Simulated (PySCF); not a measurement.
## How methods differ on the excitation energy of Ra

Ra [Rn] 7s2 (1S) → Ra [Rn] 6d2 (3F), as a difference of total energies. All numbers are calculated (PySCF 2.14, scalar relativity by spin-free X2C-1e, in ANO-RCC-VTZP (9s8p5d3f2g, 97 functions)). Correlated levels: valence and next inner shell: [Xe] 4f14 5d10 frozen. The calculations carry no spin-orbit coupling.

| method | excitation energy (cm⁻¹) |
| --- | --- |
| UHF | 27283 |
| MP2 (valence and next inner shell) | 30655 |
| SCS-MP2 (valence and next inner shell) | 31217 |
| CCSD (valence and next inner shell) | 30200 |
| CCSD(T) (valence and next inner shell) | 30654 |

A first-order spin-orbit estimate (lowest level to lowest level, LS coupling) adds -0.139 eV.
